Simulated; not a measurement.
Values are calculated unless marked as measured or tabulated.
Exchange energies: the exact (Fock) value of the Kohn-Sham orbitals and density-functional approximations, as 100 (|E| - |E exact|)/|E exact|, negative where the magnitude is too small. Species: Rn3+ [Hg] 6p3; K [Ar] 4s1; N4+ [He] 2s1; S+ [Ne] 3s2 3p3; Rb [Kr] 5s1. Code: a radial shooting solver on a logarithmic mesh with Libxc functionals. Model: non-relativistic Kohn-Sham, exchange-only B88, spin-polarised, spherical densities, point nucleus. Every spin shell is full or empty, so the densities are truly spherical. Functionals are evaluated on that one density, not self-consistently.

functional           Rn3+         K       N4+        S+        Rb
exact (hartree)  -386.505  -32.6316  -4.66670  -24.7478  -97.7791
LDA                 -3.72     -7.49    -13.29     -7.96     -5.47
revPBE              -0.29     -0.17     +0.01     -0.12     -0.23
RPBE                -0.26     -0.04     +0.29     +0.03     -0.16
PW91                +0.01     -0.10     -0.99     -0.12     +0.02
PW86                -0.45     +0.43     +0.42     +0.51     +0.02
OPTX                +1.94     +0.12     -0.17     +0.05     +0.90
WC                  -0.64     -1.47     -3.32     -1.60     -0.95
EV93                -0.56     +0.92     +4.33     +1.24     -0.05
APBE                +0.20     +0.56     +0.26     +0.60     +0.42
SCAN                +0.02     +0.29     -0.13     +0.28     +0.25
Tao-Mo              -0.86     -0.22     +0.48     -0.13     -0.68
TASK                -1.79     -2.98     -1.60     -2.98     -2.42

Run times: 5 timed runs behind this needed 0.12 to 0.43 s of wall time each (median 0.21 s), on one thread (processor not recorded).
